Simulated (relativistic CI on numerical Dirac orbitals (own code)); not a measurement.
**Sg II: what numerical and physical settings do to a radial Dirac CI calculation**

Reference input:

```
atom Sg  Z=106  charge=1  electrons=105
nucleus A=269  rms_radius_fm=5.9666
hamiltonian dirac-coulomb  breit=on  qed=on  c_scale=1
orbitals kli  potential=per-configuration
slater_scale 1
correlation none
mixing on
grid step=0.0125 r_max=161.8
scf mixing=0.4 start=green max_iterations=150 tolerance=2e-08 node_fill=0.05
configurations
  [Rn] 5f14 6d3 7s2
  [Rn] 5f14 6d4 7s
  [Rn] 5f14 6d5
  [Rn] 5f14 6d3 7s 7p
  [Rn] 5f14 6d2 7s2 7p
end
```

Computed lowest total energy -40613.34506 Ha, first excitation 1663.3 cm⁻¹, 64 SCF steps. Runs with settings changed; * marks those that are bad on purpose:

| Changed | Outcome | Lowest level | ΔE (Ha) | First excitation (cm⁻¹) | SCF steps | Message |
| --- | --- | --- | --- | --- | --- | --- |
| start potential bare | converged | 6d3 7s2 4F_3/2 | -1.74e-08 | 1663.3 | 124 |  |
| node fill of the KLI weights 0.01 | converged | 6d3 7s2 4F_3/2 | 0.0207 | 1684.5 | 64 |  |
| nuclear radius 7.7566 fm | converged | 6d3 7s2 4F_3/2 | 30.7 | 1467.3 | 64 |  |
| SCF tolerance 1e-06, end of the grid at 80.9 bohr | converged | 6d3 7s2 4F_3/2 | -4.56e-07 | 1663.4 | 55 |  |
| grid step 0.08 * | converged | 6d3 7s2 4F_3/2 | 0.0209 | 1659.9 | 64 |  |
| end of the grid at 12.94 bohr * | not converged |  |  |  | 12 | orbital 6d3/2 not found |

With so few configurations and no correlation, terms lie too far apart (by 10 to 50 % near neutrality), their order can be wrong, and levels of other configurations are missing.
